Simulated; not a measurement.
N-butylpyridinium salts: r2SCAN-D4/def2-TZVP single points on relaxed structures, gas phase. Core potentials for I, Sb, no spin–orbit coupling. Binding counts from free atoms in the multiplicity of their measured ground term, without zero-point energy. The structures are stationary points that may keep the symmetry of their start.

Problem. Estimate the order by HOMO (eV), lowest first.
A. N-butylpyridinium iodide (C9H14IN) (singlet)
B. N-butylpyridinium chloride (C9H14ClN) (singlet)
C. N-butylpyridinium bromide (C9H14BrN) (singlet)
D. N-butylpyridinium hexafluoroantimonate (C9H14F6NSb) (singlet)

Solution. D (-8.35), B (-5.26), C (-5.13), A (-4.83).

In full:

```tsv
species	atoms	state	geometry	HOMO (eV)	LUMO (eV)	gap (eV)	binding per atom (eV)	point group (within 0.1 Å)
N-butylpyridinium bromide (C9H14BrN)	25	singlet	r2SCAN-D4/def2-SVP	-5.13	-2.41	2.71	4.37	–
N-butylpyridinium chloride (C9H14ClN)	25	singlet	PBE-D4/def2-SVP	-5.26	-2.02	3.24	4.38	–
N-butylpyridinium iodide (C9H14IN)	25	singlet	PBE0-D4/def2-SVP	-4.83	-2.67	2.17	4.36	–
N-butylpyridinium hexafluoroantimonate (C9H14F6NSb)	31	singlet	PBE-D4/def2-SVP	-8.35	-3.93	4.43	4.30	–
```

The gap (eV) runs from 2.17 (N-butylpyridinium iodide) to 4.43 (N-butylpyridinium hexafluoroantimonate).

Cost: 12 of the runs behind this (inputs of 25 to 31 atoms) took 6.5 s to 2.7 min of wall time each (median 26 s), on 2 to 4 threads of various AMD EPYC and Arm Neoverse processors, plus one NVIDIA H100 GPU for 3 of the runs. The hosts and some GPUs were shared with other jobs. The program was a development build.
